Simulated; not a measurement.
Values are calculated unless marked as measured or tabulated.
Ionisation ladder of radon, from Rn XLV to Rn LXVI. Each ion is in the ground configuration listed by NIST, and IE = E(next ion) - E(this ion). Code: a radial shooting solver on a logarithmic mesh with Libxc functionals. Model: scalar-relativistic Kohn-Sham, r2SCAN, spin-polarised, spherical densities, finite nucleus; open shells are filled with parallel spins first (spin-orbit coupling, left out, can overturn this in heavy ions); meta-GGA in the generalised Kohn-Sham scheme; Fermi nuclear charge, rms radius 5.6915 fm.

species        configuration  E (hartree)  IE, Delta-SCF (eV)  -e(HOMO) (eV)     HOMO  <r> HOMO (bohr)  IE, NIST (eV)       kind  error (eV)
Rn XLV              [Kr] 4d6  -22281.9168              2302.7         2272.7  4d down            0.344           2293     theory        +9.7
Rn XLVI             [Kr] 4d5  -22197.2952              2389.1         2358.0    4d up            0.342           2357     theory       +32.1
Rn XLVII            [Kr] 4d4  -22109.4960              2454.6         2423.4    4d up            0.340           2467     theory       -12.4
Rn XLVIII           [Kr] 4d3  -22019.2910              2520.3         2488.9    4d up            0.338           2535     theory       -14.7
Rn XLIX             [Kr] 4d2  -21926.6717              2586.2         2554.7    4d up            0.335           2606     theory       -19.8
Rn L                [Kr] 4d1  -21831.6317              2652.2         2620.7    4d up            0.333           2674     theory       -21.8
Rn LI                   [Kr]  -21734.1657              3008.0         2977.5       4p            0.335           2944     theory       +64.0
Rn LII     [Ar] 3d10 4s2 4p5  -21623.6243              3072.4         3042.5  4p down            0.333           3010     theory       +62.4
Rn LIII    [Ar] 3d10 4s2 4p4  -21510.7153              3134.9         3106.1  4p down            0.332           3082     theory       +52.9
Rn LIV     [Ar] 3d10 4s2 4p3  -21395.5090              3224.2         3193.0    4p up            0.330           3149     theory       +75.2
Rn LV      [Ar] 3d10 4s2 4p2  -21277.0208              3290.0         3259.3    4p up            0.329           3433     theory      -143.0
Rn LVI     [Ar] 3d10 4s2 4p1  -21156.1149              3353.8         3324.3    4p up            0.327           3510     theory      -156.2
Rn LVII        [Ar] 3d10 4s2  -21032.8636              3711.0         3684.6       4s            0.316           3699     theory       +12.0
Rn LVIII       [Ar] 3d10 4s1  -20896.4853              3787.6         3760.9    4s up            0.314           3777  semi-emp.       +10.6
Rn LIX             [Ar] 3d10  -20757.2941              6235.0         6162.9       3d            0.146           6169     theory       +66.0
Rn LX               [Ar] 3d9  -20528.1628              6387.4         6315.0  3d down            0.145           6318     theory       +69.4
Rn LXI              [Ar] 3d8  -20293.4290              6540.5         6467.8  3d down            0.144           6476     theory       +64.5
Rn LXII             [Ar] 3d7  -20053.0694              6694.1         6621.2  3d down            0.143           6646     theory       +48.1
Rn LXIII            [Ar] 3d6  -19807.0674              6847.8         6774.9  3d down            0.142           6807     theory       +40.8
Rn LXIV             [Ar] 3d5  -19555.4165              7062.5         6986.4    3d up            0.141           6964     theory       +98.5
Rn LXV              [Ar] 3d4  -19295.8739              7222.9         7146.5    3d up            0.140           7283     theory       -60.1
Rn LXVI             [Ar] 3d3  -19030.4355              7384.0         7307.2    3d up            0.139           7450     theory       -66.0

Reference values: NIST Atomic Spectra Database (exp. = measured, semi-emp. = semi-empirical, theory = theoretical value adopted there). The ionisation energy per charge of the ion left behind rises most, in proportion, at Rn LIX ([Ar] 3d10), from 65.303 to 105.68 eV. Open shells are spherical and high-spin; term and fine-structure splittings are not resolved. Spin-orbit splitting is averaged out at the scalar-relativistic level.

Run times: 23 timed runs behind this took 0.1 to 0.15 s of wall time each (median 0.13 s), on one thread (processor not recorded).
